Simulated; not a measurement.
Cost against result

Saddle point of C₂H₈AlN, closed shell (C₂H₈AlN ([CH3][Al]([CH3])[NH2]) → C₂H₅Al ([CH2][Al][CH3]) + NH₃ (still joined by a long Al–N bond); bonds formed: N2–H4; bonds broken: C3–H4; bonds weakened to dative contacts: Al1–N2), PBE0-D4/def2-TZVP structure:

Al1  (-0.226, 0.275, -0.182)
N2  (0.973, -1.271, -0.153)
C3  (-1.622, -0.939, -0.285)
H4  (-0.207, -1.618, 0.030)
C5  (0.481, 1.996, 0.399)
H6  (1.522, -1.472, 0.673)
H7  (1.463, -1.633, -0.962)
H8  (-2.626, -0.792, 0.109)
H9  (-1.661, -1.583, -1.171)
H10  (0.955, 1.924, 1.383)
H11  (1.247, 2.354, -0.297)
H12  (-0.298, 2.759, 0.456)
(Å)

Barriers are electronic and count from the start structure reached by relaxing down the imaginary mode.

Basis: as named in each row; cores frozen in the correlated methods. B3LYP uses VWN-RPA correlation. Extrapolation: Hartree–Fock as exp(−7.88 √X), correlation as X^−2.97.

Times are rough, for one single point on 4 threads of a shared host (Intel Xeon).

The estimate by CCSD(T) at an estimated basis limit (MP2 extrapolated from triple and quadruple zeta, plus CCSD(T) − MP2 in triple zeta) is 73.06 kcal/mol.

| method | basis | time (s) | barrier (kcal/mol) | method less estimate |
| --- | --- | --- | --- | --- |
| HF | STO-3G | under 1 | 126.64 | 53.57 |
| PBE-D4 | STO-3G | 2 | 86.32 | 13.26 |
| SPW92 | def2-SVP | 3 | 58.53 | -14.53 |
| SPW92 | def2-TZVPP | 3 | 59.80 | -13.27 |
| PBE-D4 | def2-SVP | 3 | 63.23 | -9.83 |
| B3LYP-D4 | 6-31G | 4 | 71.44 | -1.62 |
| PBE0-D4 | def2-TZVPP | 4 | 69.24 | -3.82 |
| B3LYP-D4 | def2-TZVPP | 4 | 71.57 | -1.50 |
| PBE-D4 | def2-TZVPP | 4 | 64.37 | -8.69 |
| BHLYP-D4 | def2-TZVPP | 4 | 77.24 | 4.17 |
| PBE0-D4 | def2-SVP | 4 | 68.41 | -4.66 |
| BLYP-D4 | def2-TZVPP | 4 | 67.81 | -5.25 |
| CAM-B3LYP-D4 | def2-TZVPP | 5 | 73.88 | 0.81 |
| r2SCAN-D4 | def2-TZVPP | 6 | 68.91 | -4.16 |
| r2SCAN0-D4 | def2-TZVPP | 6 | 71.96 | -1.11 |
| B2PLYP | def2-TZVPP | 8 | 72.55 | -0.52 |
| PBE-QIDH | def2-TZVPP | 9 | 72.60 | -0.46 |
| B97M-V | def2-TZVPP | 9 | 72.19 | -0.87 |
| CCSD(T) | def2-SVP | 10 | 73.46 | 0.40 |
| wB97X-V | def2-TZVPP | 11 | 74.35 | 1.28 |
| wB97M-V | def2-TZVPP | 11 | 72.52 | -0.55 |
| RPA on PBE | def2-TZVPP | 11 | 72.03 | -1.04 |
| wB97M-V | def2-SVP | 12 | 71.26 | -1.80 |
| MP2 | def2-QZVPP | 70 | 72.24 | -0.83 |
| CCSD(T) | def2-TZVPP | 120 | 72.95 | -0.12 |

All methods are single points on the PBE0-D4 structures.

No T1 diagnostic of these runs exceeds 0.014. The restricted Hartree–Fock reference is unstable towards an unrestricted one at one or more of these structures.

Labels in which every atom is bracketed show which atoms are joined, not bond orders.
